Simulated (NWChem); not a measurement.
System meant: CH8InN; SMILES of its parts N.[CH3][InH2]

The following NWChem deck was run.

```
start job
memory heap 200 mb stack 900 mb global 1100 mb
geometry units angstroms noautoz
  In    -0.432325     0.130568    -0.000482
  H     -1.277555    -0.159880     1.503107
  H     -1.277975    -0.159943    -1.503823
  C      1.293161     1.466964    -0.000919
  H      0.953903     2.514756    -0.003267
  H      1.918860     1.320200    -0.894941
  H      1.916950     1.323278     0.894906
  N      0.779768    -1.957189    -0.000644
  H      1.376133    -2.047090    -0.822562
  H      0.137605    -2.748989    -0.001352
  H      1.375205    -2.047793     0.821868
end
basis spherical
  In library def2-svp
  H library def2-svp
  C library def2-svp
  N library def2-svp
end
ecp
  In library def2-ecp
end
dft
  odft
  mult 2
  xc b3lyp
  iterations 150
  mulliken
end
task dft energy
```

End of the output:

```
 Summary of "ao basis" -> "" (spherical)
 ------------------------------------------------------------------------------
       Tag                 Description            Shells   Functions and Types
 ---------------- ------------------------------  ------  ---------------------
 In                         def2-svp                10       26   4s4p2d
 H                          def2-svp                 3        5   2s1p
 C                          def2-svp                 6       14   3s2p1d
 N                          def2-svp                 6       14   3s2p1d

                                 NWChem DFT Module
                                 -----------------

 Summary of "ao basis" -> "ao basis" (spherical)
 ------------------------------------------------------------------------------
       Tag                 Description            Shells   Functions and Types
 ---------------- ------------------------------  ------  ---------------------
 In                         def2-svp                10       26   4s4p2d
 H                          def2-svp                 3        5   2s1p
 C                          def2-svp                 6       14   3s2p1d
 N                          def2-svp                 6       14   3s2p1d

      Symmetry analysis of basis
      --------------------------

        a'         61
        a"         33

  number of electrons :                   42
  multiplicity        :                    2
 ------------------------------------------------------------------------
  no. of electrons and multiplicity not compatible                  42
 ------------------------------------------------------------------------
 ------------------------------------------------------------------------
  current input line :
    32: task dft energy
 ------------------------------------------------------------------------
 ------------------------------------------------------------------------
 There is an error in the input file
 ------------------------------------------------------------------------
 For more information see the NWChem manual at https://nwchemgit.github.io

0: no. of electrons and multiplicity not compatible:Received an Error in Communication
```

Find the fault in this run and fix the input.

The input was rejected before any calculation. Cause: the multiplicity doesn't fit the number of electrons (an even count wants an odd multiplicity, and the reverse). This input runs:
```
start job
memory heap 200 mb stack 900 mb global 1100 mb
geometry units angstroms noautoz
  In    -0.432325     0.130568    -0.000482
  H     -1.277555    -0.159880     1.503107
  H     -1.277975    -0.159943    -1.503823
  C      1.293161     1.466964    -0.000919
  H      0.953903     2.514756    -0.003267
  H      1.918860     1.320200    -0.894941
  H      1.916950     1.323278     0.894906
  N      0.779768    -1.957189    -0.000644
  H      1.376133    -2.047090    -0.822562
  H      0.137605    -2.748989    -0.001352
  H      1.375205    -2.047793     0.821868
end
basis spherical
  In library def2-svp
  H library def2-svp
  C library def2-svp
  N library def2-svp
end
ecp
  In library def2-ecp
end
dft
  xc b3lyp
  iterations 150
  mulliken
end
task dft energy
```
It converges to -287.78587 Ha (B3LYP/def2-SVP with def2 effective core potentials on In).
